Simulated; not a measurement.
C₂H₇AlFN. The species carries charge 0 and has multiplicity 1. The bonds changed during the relaxation, so this is another structure than the one it started from. The structure was optimised at the PBE0-D4/def2-TZVP level. It is one conformer, not always the lowest.

```xyz
12

C     0.080   -1.570    0.225
C    -0.114   -0.108    0.226
N    -0.799    0.408    1.190
F    -0.078    0.743   -2.601
Al    0.587    1.286   -1.155
H    -0.393   -2.101    1.058
H     1.153   -1.779    0.214
H    -0.299   -1.959   -0.726
H    -0.951    1.414    1.181
H    -1.202   -0.132    1.950
H     2.184    1.236   -1.072
H    -0.167    2.561   -0.489
```

Problem. What is the dipole moment at r2SCAN/def2-TZVPP? (An estimate is asked.)

Solution. The calculation gave: 7.53 D, with components (-2.43, -3.61, 6.14) D in this frame, pointing from negative to positive charge.

Problem. And with PBE, B3LYP, ωB97M-V? (An estimate is asked.)

Solution. The calculation gave: PBE 7.40 D, B3LYP 7.54 D, ωB97M-V 7.60 D.

Problem. Give the Mulliken charges with r2SCAN, ωB97M-V, B3LYP in def2-TZVPP. (Estimate.)

Solution. The calculation gave: 
| atom | r2SCAN | ωB97M-V | B3LYP |
| --- | --- | --- | --- |
| C1 | -0.13 | -0.29 | -0.24 |
| C2 | 0.10 | 0.09 | 0.10 |
| N3 | -0.17 | -0.11 | -0.15 |
| F4 | -0.42 | -0.41 | -0.42 |
| Al5 | 0.52 | 0.43 | 0.49 |
| H6 | 0.02 | 0.08 | 0.06 |
| H7 | 0.09 | 0.14 | 0.12 |
| H8 | 0.10 | 0.15 | 0.13 |
| H9 | 0.22 | 0.19 | 0.21 |
| H10 | 0.17 | 0.14 | 0.17 |
| H11 | -0.23 | -0.18 | -0.22 |
| H12 | -0.27 | -0.24 | -0.27 |

B3LYP here is the variant with VWN-RPA as its local correlation; programs differ in this.

Computed with an electronic-structure code.

Wall-clock times of runs on this molecule (12 atoms): PBE0-D4/def2-TZVPP single point, 3 s; wB97M-V/def2-TZVPP single point, 12 s; PBE0-D4/def2-TZVP relaxation, 35 s. They ran on 4 threads of Arm Neoverse V1. The hosts were shared with other jobs. The program was a development build.
